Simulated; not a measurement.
Values are calculated unless marked as measured or tabulated.
Species: F2+. Configuration: [He] 2s2 2p3.

Code: a radial shooting solver on a logarithmic mesh with Libxc functionals. Model: non-relativistic Kohn-Sham, PBEsol, spin-polarised, spherical densities, point nucleus; open shells are filled with parallel spins first.

Energy parts (hartree):
total: -97.44000
kinetic: 97.23624
electron-nucleus: -223.36344
Hartree: 37.69092
exchange-correlation: -9.00373

Orbitals (lengths in bohr, moments of r in powers of bohr; <r^-3> diverges for s and p1/2):
[
 {"orbital": "1s up", "occ.": "1", "eigenvalue (hartree)": "-25.99848", "<r^-3>": "-", "<1/r>": "8.588"},
 {"orbital": "1s down", "occ.": "1", "eigenvalue (hartree)": "-25.88922", "<r^-3>": "-", "<1/r>": "8.615"},
 {"orbital": "2s up", "occ.": "1", "eigenvalue (hartree)": "-2.57542", "<r^-3>": "-", "<1/r>": "1.597"},
 {"orbital": "2s down", "occ.": "1", "eigenvalue (hartree)": "-2.31266", "<r^-3>": "-", "<1/r>": "1.545"},
 {"orbital": "2p up", "occ.": "3", "eigenvalue (hartree)": "-1.89127", "<r^-3>": "10.68", "<1/r>": "1.491"},
 {"orbital": "2p down", "occ.": "0", "eigenvalue (hartree)": "-1.61645", "<r^-3>": "9.840", "<1/r>": "1.430"}
]

The highest occupied level is 2p up at -51.464 eV. Virial ratio -V/T = 2.00210. Summed over all electrons, <r^2> = 5.049 bohr^2, which gives a Langevin (diamagnetic) susceptibility term of -4 x 10^-6 cm^3/mol. Spin moment in Bohr magnetons: 3. The spin density at the nucleus is -0.178 e/bohr^3 (1s -1.233, 2s 1.055), a Fermi contact field of -9.34 T. The density falls to 0.001 e/bohr^3 at r = 2.45 bohr.

Time and hardware: the run behind this needed 0.09 s (wall time) on one thread (processor not recorded).
